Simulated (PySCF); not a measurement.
# Radial density of Pa⁵¹⁺ (protactinium, charge +51)

r2SCAN, [Kr] 4d4, high-spin 5D determinant. Computed with PySCF 2.14 in an even-tempered Gaussian basis (18 s from 6.9 bohr⁻², ratio 2.5; 14 p from 9 bohr⁻², ratio 2.5; 8 d from 9 bohr⁻², ratio 2.5; 4 f from 38 bohr⁻², ratio 2.7; 3 g from 57 bohr⁻², ratio 2.7), with the spin-free X2C one-electron Hamiltonian (Gaussian nucleus).

| r (bohr) | 4πr²ρ (e/bohr) | 4πr²(ρα − ρβ) |
| --- | --- | --- |
| 0.0130 | 122.7 | 0.0112 |
| 0.0218 | 122.3 | 0.1355 |
| 0.0367 | 173.2 | 1.1038 |
| 0.0617 | 146.4 | 4.8861 |
| 0.104 | 155.2 | 6.1875 |
| 0.174 | 97.28 | 0.3992 |
| 0.293 | 59.77 | 17.0645 |
| 0.493 | 10.09 | 3.4032 |
| 0.830 | 0.03066 | 0.0148 |

Densities and radii are taken from the X2C orbitals without a picture-change correction, which distorts them close to the nucleus.

Spin-orbit coupling is strong in this species (close to jj coupling), so the high-spin LS determinant is a model state, not a physical level.
